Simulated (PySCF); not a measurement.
Isomers of C2H12Ge2OSi, mass 227.908 u with the commonest isotopes. Method used: PySCF 2.14.0, PBE0-D3(BJ)/def2-SVP geometry optimisation, gas phase. One conformer each, none proved a minimum here; rigid rotors.

**Question.** Order these by rotational constant B, largest first.
A. `[CH3:1][Ge@H:2]([CH2:3][SiH3:4])[O:5][GeH3:6]` with C1–Ge2–C3–Si4 -35°, C1–Ge2–O5–Ge6 67°
B. `[CH3:1][C@@H:2]([SiH3:3])[GeH2:4][O:5][GeH3:6]` with C1–C2–Ge4–O5 -151°, C2–Ge4–O5–Ge6 -94°
C. `[CH3:1][CH2:2][O:3][Ge@H:4]([SiH3:5])[GeH3:6]` with C1–C2–O3–Ge4 178°, C2–O3–Ge4–Si5 -179°
D. `[CH3:1][O:2][CH2:3][GeH2:4][GeH2:5][SiH3:6]` with C1–O2–C3–Ge4 -179°, O2–C3–Ge4–Ge5 -8°, C3–Ge4–Ge5–Si6 -40°
E. `[CH3:1][CH2:2][O:3][GeH2:4][GeH2:5][SiH3:6]` with C1–C2–O3–Ge4 180°, C2–O3–Ge4–Ge5 -178°, O3–Ge4–Ge5–Si6 -2°
F. `[CH3:1][C@@H:2]([GeH3:3])[GeH2:4][O:5][SiH3:6]` with C1–C2–Ge4–O5 -164°, C2–Ge4–O5–Si6 -69°
G. `[CH3:1][CH2:2][O:3][SiH2:4][GeH2:5][GeH3:6]` with C1–C2–O3–Si4 176°, C2–O3–Si4–Ge5 -175°, O3–Si4–Ge5–Ge6 3°

**Answer.** D (1059 MHz), C (906.7 MHz), F (839.6 MHz), E (784.7 MHz), A (766.8 MHz), G (740.3 MHz), B (629.0 MHz).

**Question.** Order these by rotational constant C, largest first.
A. `[CH3:1][CH2:2][O:3][GeH2:4][GeH2:5][SiH3:6]` with C1–C2–O3–Ge4 180°, C2–O3–Ge4–Ge5 -178°, O3–Ge4–Ge5–Si6 -2°
B. `[CH3:1][C@@H:2]([GeH3:3])[GeH2:4][O:5][SiH3:6]` with C1–C2–Ge4–O5 -164°, C2–Ge4–O5–Si6 -69°
C. `[CH3:1][CH2:2][O:3][SiH2:4][GeH2:5][GeH3:6]` with C1–C2–O3–Si4 176°, C2–O3–Si4–Ge5 -175°, O3–Si4–Ge5–Ge6 3°
D. `[CH3:1][CH2:2][O:3][Ge@H:4]([SiH3:5])[GeH3:6]` with C1–C2–O3–Ge4 178°, C2–O3–Ge4–Si5 -179°
E. `[CH3:1][O:2][CH2:3][GeH2:4][GeH2:5][SiH3:6]` with C1–O2–C3–Ge4 -179°, O2–C3–Ge4–Ge5 -8°, C3–Ge4–Ge5–Si6 -40°
F. `[CH3:1][C@@H:2]([SiH3:3])[GeH2:4][O:5][GeH3:6]` with C1–C2–Ge4–O5 -151°, C2–Ge4–O5–Ge6 -94°
G. `[CH3:1][Ge@H:2]([CH2:3][SiH3:4])[O:5][GeH3:6]` with C1–Ge2–C3–Si4 -35°, C1–Ge2–O5–Ge6 67°

**Answer.** E (628.8 MHz), G (590.6 MHz), B (573.4 MHz), D (546.7 MHz), A (533.1 MHz), F (507.0 MHz), C (488.6 MHz).

**Question.** Order these by radius of gyration √(Σ m r²/M), smallest first.
A. `[CH3:1][CH2:2][O:3][GeH2:4][GeH2:5][SiH3:6]` with C1–C2–O3–Ge4 180°, C2–O3–Ge4–Ge5 -178°, O3–Ge4–Ge5–Si6 -2°
B. `[CH3:1][Ge@H:2]([CH2:3][SiH3:4])[O:5][GeH3:6]` with C1–Ge2–C3–Si4 -35°, C1–Ge2–O5–Ge6 67°
C. `[CH3:1][O:2][CH2:3][GeH2:4][GeH2:5][SiH3:6]` with C1–O2–C3–Ge4 -179°, O2–C3–Ge4–Ge5 -8°, C3–Ge4–Ge5–Si6 -40°
D. `[CH3:1][CH2:2][O:3][SiH2:4][GeH2:5][GeH3:6]` with C1–C2–O3–Si4 176°, C2–O3–Si4–Ge5 -175°, O3–Si4–Ge5–Ge6 3°

**Answer.** C (1.934 Å), B (2.024 Å), A (2.053 Å), D (2.143 Å).

```
                           SMILES  point group  Ia (u·Å²)  Ib (u·Å²)  Ic (u·Å²)      κ  μa (D)  μb (D)  μc (D)
        CO[CH2][GeH2][GeH2][SiH3]           C1     423.59     477.37     803.73   0.52    1.89    1.07    0.02
            CCO[SiH2][GeH2][GeH3]      near Cs     376.67     682.69    1034.35  -0.41    1.33    0.23    0.08
[CH3][Ge@H]([CH2][SiH3])[O][GeH3]           C1     351.54     659.11     855.75  -0.58    0.90    0.33    0.34
          CC[O][GeH2][GeH2][SiH3]      near Cs     329.21     644.03     948.00  -0.50    0.59    0.85    0.01
        CC[O][Ge@H]([SiH3])[GeH3]           C1     454.80     557.40     924.46   0.28    0.36    0.40    0.57
   C[C@@H]([GeH3])[GeH2][O][SiH3]           C1     357.39     601.91     881.35  -0.37    0.93    1.32    1.06
   C[C@@H]([SiH3])[GeH2][O][GeH3]           C1     255.47     803.51     996.79  -0.83    0.33    0.68    1.39
```

Run times: 7 timed runs behind this (PBE0-D3(BJ)/def2-SVP geometry optimisation; inputs of 18 atoms) needed 5.2 to 12 min of wall time each (median 7.7 min), on one thread of various Arm Neoverse processors. The hosts were shared, so the times are rough.
